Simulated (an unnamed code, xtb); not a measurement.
**Relative energy of two structures of BHOSn**

Structure I: `[BH]1[O][Sn]1`, a singlet. Structure II: a triplet given by its coordinates. Both are isolated molecules in the gas phase, relaxed with PBE0-D4/def2-TZVP.

I (Å):

```csv
atom,x (Å),y (Å),z (Å)
B,-0.8522,-0.1454,0.6037
O,0.0628,-1.0242,0.2562
Sn,1.1912,0.5398,1.1578
H,-2.0418,-0.1676,0.4707
```

II (Å):

```xyz
4

B     0.0195   -0.6750    0.7956
O     0.8602    0.0433    1.3677
Sn    1.8470   -2.0853    1.7442
H    -0.9753   -0.8677    0.1838
```

Close contacts (Å): B1–O2 1.25, B1–Sn3 2.50, O2–Sn3 2.38, B1–H4 1.18.

Which of the two would you expect CCSD(T)/def2-TZVPP electronic energies to favour?

Structure I; the calculation gives E(II) − E(I) = +42.7 kJ/mol.

Level by level:

| level | geometry | E(II) − E(I) (kJ/mol) | departure from the last row (kJ/mol) | job, with rough time for the two |
| --- | --- | --- | --- | --- |
| PBE0-D4/def2-TZVP | PBE0-D4/def2-TZVP | +29.9 | −12.8 | optimisation, 36 s |
| HF/def2-TZVPP | PBE0-D4/def2-TZVP | −33.6 | −76.2 | part of the CCSD(T) run |
| MP2/def2-TZVPP | PBE0-D4/def2-TZVP | +43.0 | +0.3 | part of the CCSD(T) run |
| CCSD(T)/def2-TZVPP | PBE0-D4/def2-TZVP | +42.7 |  | single point, 37 s |

HF/def2-TZVPP puts the two in the other order. The largest departure from CCSD(T)/def2-TZVPP is that of HF/def2-TZVPP, 76.2 kJ/mol. Levels run at GFN2-xTB geometries aren't shown.

With harmonic frequencies from PBE0-D4/def2-TZVP (ideal gas, rigid rotor, one conformer each, 298.15 K, 1 atm): on the last row, ΔE + ΔZPE = +41.1, ΔH = +42.6, ΔG = +36.6 kJ/mol.

The T1 diagnostic of structure I is large, so the coupled-cluster value is less sure. Open shells are spin-unrestricted. The correlated steps freeze 6 core orbitals; the filled d shell of Sn is correlated, in a basis made for valence electrons. Atoms past krypton carry core potentials in the def2 sets and no spin–orbit term is included. ΔG holds the spin degeneracy. Run with the unnamed code; the last row on 2 threads of Arm Neoverse V1 on a shared host.

Hardware: 12 timed runs behind this (inputs of 4 atoms), on 2 threads of Arm Neoverse V1. The machines were shared with other jobs. The unnamed code was a development build.
